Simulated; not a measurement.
Computed with an electronic-structure code on PBE0-D4/def2-TZVP structures; ΔE is electronic, products minus reactants. CCSD(T)/CBS is the MP2 limit (def2-TZVPP, def2-QZVPP) plus CCSD(T) − MP2 in def2-TZVPP, frozen cores. This one scheme is used for every species. Functionals use def2-TZVPP. HSE06 is defined as in plane-wave codes. No spin–orbit coupling; open shells (•) take unrestricted orbitals. Elements past krypton have def2 core potentials. For Sn outer-core shells are correlated without core-valence functions, which leaves a few kJ/mol of doubt a bond.

`C#[C][SnH2][CH3]` → `[CH3]`• + `C#[C][SnH2]`•  (homolysis of the C–Sn bond)

| level | ΔE (kJ/mol) | difference from CCSD(T)/CBS |
| --- | --- | --- |
| BLYP-D4 | 282.0 | -38.2 |
| HSE06-D4 | 297.5 | -22.7 |
| BHLYP-D4 | 284.8 | -35.4 |
| ωB97M-V | 307.6 | -12.6 |
| B2PLYP | 293.7 | -26.5 |
| r2SCAN | 277.2 | -43.0 |
| CAM-B3LYP | 290.2 | -30.0 |
| MP2/def2-SVP | 305.4 | -14.8 |
| CCSD/def2-SVP | 281.4 | -38.8 |
| CCSD/def2-TZVPP | 297.5 | -22.7 |
| CCSD(T)/CBS | 320.2 | 0 |

Largest T1 diagnostic among the species: 0.019.

The D4 term adds +9.7 kJ/mol with B3LYP and +5.4 kJ/mol with PBE0; it sums over pairs of atoms, weighted by their polarisabilities, and B3LYP, whose exchange is more repulsive, gets the larger term. In def2-TZVPP, CCSD(T) changes the Hartree–Fock value by +110.8 kJ/mol (the triples alone add +9.7 kJ/mol) and MP2 changes it by +130.7 kJ/mol; breaking electron pairs costs correlation energy, which Hartree–Fock lacks.

B3LYP here is the variant with VWN-RPA as its local correlation; programs differ in this.

CCSD(T)/CBS has its own doubt, a few kJ/mol and more with outer-core shells, so smaller differences from it don't rank the levels.

Wall times of runs on species here (4 to 10 atoms): HSE06-D4/def2-TZVPP single point, 0.45 s on 2 threads; CCSD(T)/def2-SVP single point (3 runs), 0.4 to 7 s each on 2 to 4 threads; PBE0-D4/def2-TZVP relaxation (3 runs), 1.4 to 26 s each on 2 to 4 threads; PBE0-D4/def2-TZVP vibrational analysis (3 runs), 3.1 to 84 s each on 2 to 4 threads. The processor was AMD EPYC 9R45 (where recorded). Some hosts were shared, and the program was a development build.
